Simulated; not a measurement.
Problem. Isoelectronic series with 47 electrons, each ion in its NIST ground configuration. Method: scalar-relativistic Kohn-Sham, PBE, spin-polarised, spherical densities, point nucleus; open shells are filled with parallel spins first (spin-orbit coupling, left out, can overturn this in heavy ions); computed with a radial shooting solver on a logarithmic mesh with Libxc functionals. Total energies (hartree) and orbital eigenvalues (hartree) (* marks an orbital that is empty in some or all of the ions):

ion    configuration  E (hartree)     5s up*    4d down
Ag     [Kr] 4d10 5s1  -5316.04184   -0.17396   -0.26819
Te5+   [Kr] 4d10 5s1  -6788.97611   -2.41357   -3.62537
La10+  [Kr] 4d10 5s1   -8467.8992   -5.97190   -8.93661
Sm15+  [Kr] 4d10 4f1  -10358.4813  -10.55012  -15.61798
Ho20+  [Kr] 4d10 4f1  -12469.1428  -16.42026  -24.20779
Hf25+  [Kr] 4d10 4f1  -14807.6943  -23.47962  -34.43999
Pb35+  [Kr] 4d10 4f1  -20212.7409  -41.30021  -59.79778
Fr40+  [Kr] 4d10 4f1  -23307.4283  -52.16597  -74.92699
U45+   [Kr] 4d10 4f1  -26687.8380  -64.43192  -91.69924
Bk50+  [Kr] 4d10 4f1  -30378.0452  -78.19641  -110.1250
No55+  [Kr] 4d10 4f1  -34409.1611  -93.58716  -130.2164

Estimate the row of Ir30+ ([Kr] 4d10 4f1).

Solution. E (hartree) -17384.6567; 5s up* -31.75798; 4d down -46.30363.

Timing: 12 timed runs behind this needed 0.22 to 0.27 s of wall time each (median 0.25 s), on one thread (processor not recorded).
